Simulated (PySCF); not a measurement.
Gas-phase reaction: 2 CF3Br → 2 BrF + C2F4

Method: PySCF energies (xtb for GFN2) plus ideal-gas RRHO corrections (1 bar). † marks an energy on the PBE0/def2-TZVP geometry and frequencies; other levels use their own. All species are closed-shell singlets. Br: all electrons, no relativistic terms.

PBE0/def2-QZVP† gives ΔH°(298 K) = 514 kJ.

Problem. What do BLYP/def2-TZVP†, GFN2-xTB, r2SCAN/def2-TZVP† give?

Solution. BLYP/def2-TZVP†: 438 kJ; GFN2-xTB: 343 kJ; r2SCAN/def2-TZVP†: 541 kJ. For scale, ΔH°(298 K) is 514 kJ at this level, 523 kJ at ωB97M-V/def2-TZVP†, and runs from 343 to 592 kJ over the 20 levels computed.
